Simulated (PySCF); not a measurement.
Spin-rotation constants: `CCC#CC1=CCC1`, C₈H₁₀

Molfile (atoms numbered from 1):
```
C8H10
     RDKit          3D

 18 18  0  0  0  0  0  0  0  0999 V2000
    3.4183    0.0826   -0.8721 C   0  0  0  0  0  0  0  0  0  0  0  0
    2.5791   -0.9913   -0.1777 C   0  0  0  0  0  0  0  0  0  0  0  0
    1.1942   -0.5839   -0.0675 C   0  0  0  0  0  0  0  0  0  0  0  0
    0.0541   -0.1992   -0.0002 C   0  0  0  0  0  0  0  0  0  0  0  0
   -1.2808    0.2024    0.1025 C   0  0  0  0  0  0  0  0  0  0  0  0
   -1.9846    1.2852   -0.2586 C   0  0  0  0  0  0  0  0  0  0  0  0
   -3.2826    0.7573    0.2802 C   0  0  0  0  0  0  0  0  0  0  0  0
   -2.4803   -0.4988    0.7021 C   0  0  0  0  0  0  0  0  0  0  0  0
    4.4552   -0.2383   -0.9472 H   0  0  0  0  0  0  0  0  0  0  0  0
    3.0373    0.2711   -1.8736 H   0  0  0  0  0  0  0  0  0  0  0  0
    3.3805    1.0137   -0.3104 H   0  0  0  0  0  0  0  0  0  0  0  0
    2.9732   -1.1826    0.8258 H   0  0  0  0  0  0  0  0  0  0  0  0
    2.6292   -1.9279   -0.7426 H   0  0  0  0  0  0  0  0  0  0  0  0
   -1.7379    2.2070   -0.7526 H   0  0  0  0  0  0  0  0  0  0  0  0
   -3.7103    1.3255    1.1059 H   0  0  0  0  0  0  0  0  0  0  0  0
   -4.0575    0.5763   -0.4644 H   0  0  0  0  0  0  0  0  0  0  0  0
   -2.4240   -0.6712    1.7755 H   0  0  0  0  0  0  0  0  0  0  0  0
   -2.7718   -1.4215    0.2031 H   0  0  0  0  0  0  0  0  0  0  0  0
  1  2  1  0
  2  3  1  0
  3  4  3  0
  4  5  1  0
  5  6  2  0
  6  7  1  0
  7  8  1  0
  8  5  1  0
  1  9  1  0
  1 10  1  0
  1 11  1  0
  2 12  1  0
  2 13  1  0
  6 14  1  0
  7 15  1  0
  7 16  1  0
  8 17  1  0
  8 18  1  0
M  END
```

Theory: PySCF, GIAO BLYP/MINI magnetisability, rotational g tensor and spin-rotation constants, non-relativistic, gas phase. Geometry: GFN2-xTB.

**Question.** Give the nuclear spin-rotation constants along the inertial axes (H = +C I·J) beside the isotropic shieldings.

**Answer.** Rotational constants 8.0746, 0.7874, 0.7305 GHz. A star marks the isotopologue with that one atom substituted, in its own axes.
```tsv
atom	isotope	Caa (kHz)	Cbb (kHz)	Ccc (kHz)	mean (kHz)	σ (ppm)
H9	1H	0.054	-0.104	-0.095	-0.048	29.4
H10	1H	-1.001	-0.072	-0.026	-0.366	29.2
H11	1H	-1.001	-0.072	-0.026	-0.366	29.2
H12	1H	-0.977	-0.071	-0.022	-0.357	28.3
H13	1H	-0.976	-0.071	-0.022	-0.356	28.3
H14	1H	-0.888	0.062	-0.099	-0.308	23.9
H15	1H	-0.561	-0.105	-0.021	-0.229	28.0
H16	1H	-0.559	-0.105	-0.021	-0.228	28.0
H17	1H	-1.082	-0.054	-0.017	-0.384	27.7
H18	1H	-1.081	-0.054	-0.017	-0.384	27.7
C1	13C*	0.725	0.075	0.069	0.290	194.3
C2	13C*	0.762	0.074	0.066	0.301	194.0
C3	13C*	0.776	0.145	0.152	0.358	148.7
C4	13C*	0.301	0.155	0.131	0.196	165.3
C5	13C*	2.471	0.193	0.060	0.908	116.9
C6	13C*	2.806	0.227	0.072	1.035	93.7
C7	13C*	1.109	0.087	0.068	0.421	181.2
C8	13C*	0.822	0.115	0.084	0.340	176.4
```
For the geometry as given, no vibrational averaging.

Time and hardware: the PySCF run behind this (18 atoms in its input) took 6.4 s of wall time on one thread of AMD EPYC 9R45, with a peak memory of 0.4 GiB. The host was shared with other jobs, which can slow a run.
